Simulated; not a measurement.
A set of 12 reactions (redistribution), with CCSD(T)/CBS values in kJ/mol:

```csv
reaction,ΔE
`[NH2][Sc]([NH2])[Cl]` + `[CH3][SnH2][SiH2]N` → `[NH2][Sc]([NH2])[NH2]` + `[CH3][SnH2][SiH2]Cl`,73.9
`C[SiH2][CH2][AlH2]` + `CN[SiH2]O` → `O[SiH2][NH][AlH2]` + `CC[SiH2]C`,-125.8
`F[SiH](Cl)I` + `C[Se][SiH2]S` → `F[SiH](S)I` + `C[Se][SiH2]Cl`,1.4
`[NH2][Al]([F])[Cl]` + `[AlH2][SiH2]P` → `[NH2][Al]([F])[PH2]` + `[AlH2][SiH2]Cl`,46.5
`C[SiH2][SiH2]C=N` + `F[SiH2]Cl` → `C[SiH2][SiH2]Cl` + `N=C[SiH2]F`,13.5
`[Cl][Sn]([Cl])([Cl])[Br]` + `[NH2][In]([NH2])[SH]` → `[SH][Sn]([Cl])([Cl])[Cl]` + `[NH2][In]([NH2])[Br]`,-18.5
`N[SiH](F)P` + `[SiH3]C1O[SiH2]1` → `F[SiH2]P` + `N[SiH2]C1O[SiH2]1`,23.2
`C=C[SiH2]C=N` + `[BH2][SnH2][CH3]` → `B[SiH2]C=N` + `C=[CH][SnH2][CH3]`,23.5
`N[SiH2]N[SiH](N)F` + `[F][Al]([Cl])[GeH3]` → `N[Si@H](F)N[Si@H](N)F` + `[Cl][AlH][GeH3]`,26.2
`C[SiH](N)[AlH2]` + `O[SiH2]OCS` → `C[SiH](N)CS` + `O[SiH2][O][AlH2]`,-263.8
`NBPS` + `CBN[SiH2]C` → `C[SiH2]NPS` + `CBBN`,162.9
`C=NB(F)Cl` + `[OH][InH2]` → `C=NB(O)F` + `[Cl][InH2]`,-129.5
```

Program: an electronic-structure code. Geometries: PBE0-D4/def2-TZVP. ΔE: electronic, gas phase. CBS: MP2 limit from def2 TZ/QZ plus the TZ coupled-cluster correction, frozen cores. This one scheme is used for every species. DFT in def2-TZVPP. B3LYP here is the variant with VWN-RPA as its local correlation; programs differ in this. def2 core potentials past Kr. For Br, Ge, I, In, Sc, Se, Sn outer-core shells are correlated without core-valence functions, which leaves a few kJ/mol of doubt a bond. Scalar relativity is left out up to krypton. One conformer a species, not always the lowest.

Task: Give the mean, mean absolute and largest difference (level minus CCSD(T)/CBS, kJ/mol) for: PBE0-D4, B3LYP-D4, ωB97X-V, ωB97M-V, B2PLYP, PBE, PBE0, B3LYP, HF/def2-TZVPP, SCS-MP2/def2-TZVPP, CCSD/def2-TZVPP, HF/def2-QZVPP, MP2/CBS(def2), CCSD/CBS(def2). (An estimate is asked.)

Result: The calculation gave: 
```json
{"level": "PBE0-D4", "mean": "2.1", "mean absolute": "3.9", "largest": "22.1"}
{"level": "B3LYP-D4", "mean": "0.5", "mean absolute": "2.4", "largest": "8.9"}
{"level": "ωB97X-V", "mean": "0.6", "mean absolute": "2.9", "largest": "11.3"}
{"level": "ωB97M-V", "mean": "-0.2", "mean absolute": "2.2", "largest": "4.1"}
{"level": "B2PLYP", "mean": "0.3", "mean absolute": "1.1", "largest": "4.2"}
{"level": "PBE", "mean": "3.5", "mean absolute": "6.6", "largest": "34.9"}
{"level": "PBE0", "mean": "2.1", "mean absolute": "4.0", "largest": "23.2"}
{"level": "B3LYP", "mean": "0.5", "mean absolute": "3.0", "largest": "10.8"}
{"level": "HF/def2-TZVPP", "mean": "-3.5", "mean absolute": "8.1", "largest": "-35.7"}
{"level": "SCS-MP2/def2-TZVPP", "mean": "-0.3", "mean absolute": "2.1", "largest": "-8.1"}
{"level": "CCSD/def2-TZVPP", "mean": "-0.1", "mean absolute": "2.0", "largest": "-7.5"}
{"level": "HF/def2-QZVPP", "mean": "-3.7", "mean absolute": "8.3", "largest": "-35.1"}
{"level": "MP2/CBS(def2)", "mean": "-0.6", "mean absolute": "2.9", "largest": "-16.9"}
{"level": "CCSD/CBS(def2)", "mean": "-0.9", "mean absolute": "1.4", "largest": "-5.6"}
```

The largest T1 diagnostic in the set is 0.017, for `[OH][InH2]` (customary mark 0.02).

CCSD(T)/CBS is a level of theory with its own doubt, and the functionals carry their triple-zeta basis error, so these figures describe this set and don't rank the functionals.

Wall times of runs on species here (4 to 15 atoms): PBE0-D4/def2-TZVPP single point (48 runs), 0.8 to 8.5 s each on 2 to 4 threads, plus one NVIDIA H100 GPU for 2 of the runs; wB97X-V/def2-TZVPP single point (48 runs), 2.3 to 22 s each on 2 to 4 threads, plus one NVIDIA H100 GPU for 2 of the runs; CCSD(T)/def2-QZVPP single point (4 runs), 5 to 33 s each on 2 to 4 threads, plus one NVIDIA H100 GPU for 3 of the runs; wB97M-V/def2-TZVPP single point (48 runs), 3 to 27 s each on 2 to 4 threads, plus one NVIDIA H100 GPU for 2 of the runs; PBE0-D4/def2-TZVP relaxation (48 runs), 4 to 94 s each on 2 to 4 threads, plus one NVIDIA H100 GPU for 3 of the runs; PBE0-D4/def2-TZVP vibrational analysis (37 runs), 5.5 s to 10 min each on 2 to 4 threads, plus one NVIDIA H100 GPU for one of the runs. They ran on various AMD EPYC, Arm Neoverse and Intel Xeon processors (where recorded). Some hosts and some GPUs were shared, and the program was a development build.
